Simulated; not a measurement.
`C=CB(C)Cl` → `C=CBCl` + `[CH2]` (triplet) at 298.15 K and 1 bar (formal loss of a carbene).

Program: an electronic-structure code. Geometries: PBE0-D4/def2-TZVP. ΔE: electronic, gas phase. CCSD(T)/CBS adds triple-zeta CCSD(T) − MP2 to the extrapolated MP2 energy (def2 sets, frozen cores). This one scheme is used for every species. Triplets are unrestricted, without spin–orbit coupling. One conformer a species, not always the lowest.

| species | CCSD(T)/CBS energy (Eh) | H − E (kJ/mol) | S (J/(mol·K)) |
| --- | --- | --- | --- |
| `C=CB(C)Cl` | -602.37873 | 241.9 | 344.8 |
| `C=CBCl` | -563.09944 | 163.6 | 297.8 |
| `[CH2]` (triplet) | -39.09499 | 55.4 | 195.3 |

H − E and S are ideal-gas, rigid-rotor, harmonic terms from PBE0-D4/def2-TZVP, for one conformer and one mirror image of each species, with the whole ground term of open shells counted as degenerate. 1 Eh = 2625.50 kJ/mol, R = 8.31446 J/(mol·K).

Task: By hand: ΔE, ΔH, ΔS and ΔG.

Result: ΔE = (-563.09944) + (-39.09499) − (-602.37873) = 0.18430 Eh = 483.9 kJ/mol. Δ(H − E) = 163.6 + 55.4 − 241.9 = -22.9, so ΔH = 461.0 kJ/mol. ΔS = 297.8 + 195.3 − 344.8 = 148.3 J/(mol·K). ΔG = 461.0 − 298.15 × (148.3)/1000 = 416.8 kJ/mol.

Task: By hand: the equilibrium constant, and the temperature at which ΔG would vanish if ΔH and ΔS stayed fixed.

Result: log₁₀ K = −ΔG/(RT ln 10) = -73.0. ΔG = 0 at ΔH/ΔS = 3109 K, far beyond where these terms or the molecules hold.

The number of gas molecules changes by +1, which sets the sign of ΔS. A doubt of 5 kJ/mol in ΔE shifts log₁₀ K by 0.9 here. Other conformers and mirror images would add mixing entropy, several J/(mol·K) or more a flexible species. Modes under 60 cm⁻¹, often nearly free rotors, make the harmonic entropy too high. A triplet takes part, so the spin changes. These are equilibria of isolated gas molecules and say nothing of rates. Largest T1 diagnostic: 0.012 (customary marks: 0.02 for closed shells, 0.045 for open ones).

Wall-clock times of runs on species here (3 to 11 atoms): PBE0-D4/def2-TZVP relaxation (3 runs), 2.4 to 82 s each; PBE0-D4/def2-TZVP vibrational analysis (3 runs), 1.9 s to 2 min each. They ran on 2 to 4 threads of AMD EPYC 7R13 or Arm Neoverse V2 (where recorded). Some hosts were shared, so the times are rough. The program was a development build.
